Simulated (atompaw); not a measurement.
## LDA (PW92) PAW (atompaw) dataset for Ce, scalar-relativistic all-electron reference.

Ce, PAW, made with atompaw 4.2.0.5 (LDA (PW92), scalar-relativistic). Core [Kr] 4d10, reference 4f1 5s2 5p6 5d1 6s1 6p1. Waves: 5s (bound): rc 2.35 bohr; 6s (bound): rc 2.25 bohr; 5p (bound): rc 2.70 bohr; 6p (bound): rc 3.00 bohr; 5d (bound): rc 3.00 bohr; 5d channel at 1.7 Ry: rc 3.00 bohr; 4f (bound): rc 1.05 bohr; 4f channel at -0.1 Ry: rc 1.05 bohr. Local part: bessel scheme, radius 2.95 bohr. Core correction: smooth core density matched at 2.00 bohr. Augmentation charge: besselshape compensation charge, radius 2.70 bohr; PAW radius 3.00 bohr; waves and projectors: custom polynom2 7 10 vanderbiltortho.

All-electron outer shells of the reference configuration (LDA (PW92), scalar-relativistic, ld1.x):

| shell | level (eV) | outermost node (bohr) | outermost maximum (bohr) |
| --- | --- | --- | --- |
| 4p | -211.78 | 0.33 | 0.62 |
| 4d | -111.59 | 0.31 | 0.66 |
| 5s | -41.87 | 0.75 | 1.37 |
| 5p | -24.42 | 0.81 | 1.53 |
| 4f | -6.75 | – | 0.71 |
| 6s | -4.53 | 1.81 | 3.63 |
| 5d | -4.10 | 0.92 | 2.15 |
| 6p | -1.93 | 2.14 | 4.78 |

Is the overlap operator S = 1 + Σ q|β⟩⟨β| positive definite (Bessel basis up to 400 Ry)?

Yes: its lowest eigenvalue is 0.60 (s channel).

A Bessel basis up to 400 Ry misses an occupied level by 0.57 Ry, so cutoffs and ghosts were not judged.

The atompaw run behind this took 26 s on one thread (processor not recorded).
